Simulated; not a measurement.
Reaction (cleavage of the Si–Al bond): `CO[SiH2][AlH][CH3]` + HCl → `CO[SiH2]Cl` + `[CH3][AlH2]`

Program: an electronic-structure code. Geometries: PBE0-D4/def2-TZVP. ΔE: electronic, gas phase. CCSD(T)/CBS adds triple-zeta CCSD(T) − MP2 to the extrapolated MP2 energy (def2 sets, frozen cores). This one scheme is used for every species. DFT in def2-TZVPP. B3LYP here is the variant with VWN-RPA as its local correlation; programs differ in this. Each species was taken in one conformer, which may not be the lowest.

Task: Is it downhill or uphill in electronic energy at CCSD(T)/CBS, and by how much? (Best estimate.)

Result: The calculation gave: Downhill: ΔE = -28.6 kcal/mol.

Task: What do these levels give: PBE0-D4, B3LYP-D4, ωB97X-V, ωB97M-V, PBE0, B3LYP, MP2/def2-TZVPP, SCS-MP2/def2-TZVPP, HF/def2-QZVPP, SCS-MP2/def2-QZVPP, HF/CBS(def2), CCSD/CBS(def2)? (Estimate.)

Result: the program gave: PBE0-D4 -26.0, B3LYP-D4 -28.3, ωB97X-V -28.8, ωB97M-V -30.4, PBE0 -26.5, B3LYP -29.0, MP2/def2-TZVPP -30.6, SCS-MP2/def2-TZVPP -30.6, HF/def2-QZVPP -33.8, SCS-MP2/def2-QZVPP -31.2, HF/CBS(def2) -33.8, CCSD/CBS(def2) -29.1 kcal/mol.

Largest T1 diagnostic among the species: 0.011.

In def2-TZVPP, CCSD(T) changes the Hartree–Fock value by +5.9 kcal/mol (the triples alone add +0.6 kcal/mol) and MP2 changes it by +3.0 kcal/mol. From PBE to PBE0 (25 % exact exchange), in def2-TZVPP and without D4, ΔE moves by −1.7 kcal/mol.

Wall-clock times of runs on species here (2 to 14 atoms): PBE0-D4/def2-TZVPP single point (4 runs), 0.2 to 5.5 s each on 2 to 4 threads; CCSD(T)/def2-QZVPP single point (2 runs), 0.95 s to 6.2 min each on 2 threads. The processor was Arm Neoverse V1 (where recorded). Some hosts were shared with other jobs. The program was a development build.
